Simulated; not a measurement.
Results of a calculation; reference values are marked as such.
Fl, configuration [Rn] 5f14 6d10 7s2 7p2 (a chosen configuration; the ground configuration is not known).

Code: a radial shooting solver on a logarithmic mesh with Libxc functionals. Model: Dirac Kohn-Sham, PBEsol, spin-unpolarised, spherical densities, finite nucleus; open shells fill j = l - 1/2 first; Fermi nuclear charge, rms radius 6.1 fm (estimated from 0.836 A^(1/3) + 0.57 fm).

Energy parts (eV):
| part | energy |
|---|---|
| total | -1353358.23 |
| kinetic | 1972471.59 |
| electron-nucleus | -3785854.97 |
| Hartree | 479572.15 |
| exchange-correlation | -19546.99 |

Orbitals (lengths in bohr, moments of r in powers of bohr; r(max) is where P^2 peaks; r(90%) holds 90 % of the orbital's charge):
orbital  occ.  eigenvalue (eV)   <1/r>  r(90%)    r(max)
1s1/2       2        -200855.8   194.7  0.0182  0.005023
2s1/2       2        -41169.30   52.56  0.0631   0.03343
2p1/2       2        -40221.41   53.61  0.0529   0.02144
2p3/2       4        -28214.65   29.37  0.0713   0.03385
3s1/2       2        -11074.46   18.29   0.154   0.09664
3p1/2       2        -10587.38   18.44   0.146   0.08754
3p3/2       4        -7675.909   12.00   0.180    0.1115
3d3/2       4        -6889.696   11.90   0.159   0.08411
3d5/2       6        -6403.940   10.98   0.167   0.08990
4s1/2       2        -3189.181   7.750   0.319    0.2143
4p1/2       2        -2945.514   7.707   0.316    0.2081
4p3/2       4        -2111.219   5.521   0.377    0.2518
4d3/2       4        -1727.415   5.354   0.373    0.2378
4d5/2       6        -1595.411   5.026   0.389    0.2489
4f5/2       6        -1092.284   4.816   0.370    0.2028
4f7/2       8        -1053.217   4.694   0.377    0.2074
5s1/2       2        -840.5456   3.583   0.616    0.4258
5p1/2       2        -729.7493   3.491   0.629    0.4286
5p3/2       4        -487.5121   2.643   0.750    0.5101
5d3/2       4        -324.9655   2.443   0.804    0.5255
5d5/2       6        -291.1219   2.306   0.840    0.5480
6s1/2       2        -158.0506   1.606    1.24    0.8380
6p1/2       2        -116.9493   1.498    1.33    0.8754
5f5/2       6         -98.3303   1.949   1.000    0.5841
5f7/2       8         -90.9552   1.898    1.02    0.5962
6p3/2       4         -64.3139   1.132    1.66     1.067
6d3/2       4         -17.0725  0.8722    2.23     1.257
7s1/2       2         -13.2242  0.5860    3.22     1.907
6d5/2       6         -12.7995  0.8032    2.43     1.335
7p1/2       2          -4.9455  0.4601    4.25     2.249
7p3/2       0          -1.3509  0.2919    6.92     3.236

The highest occupied level is 7p1/2 at -4.945 eV. The electron density at the nucleus is 4.189e+07 e/bohr^3.

The run behind this took 0.26 s of wall time on one thread (processor not recorded).
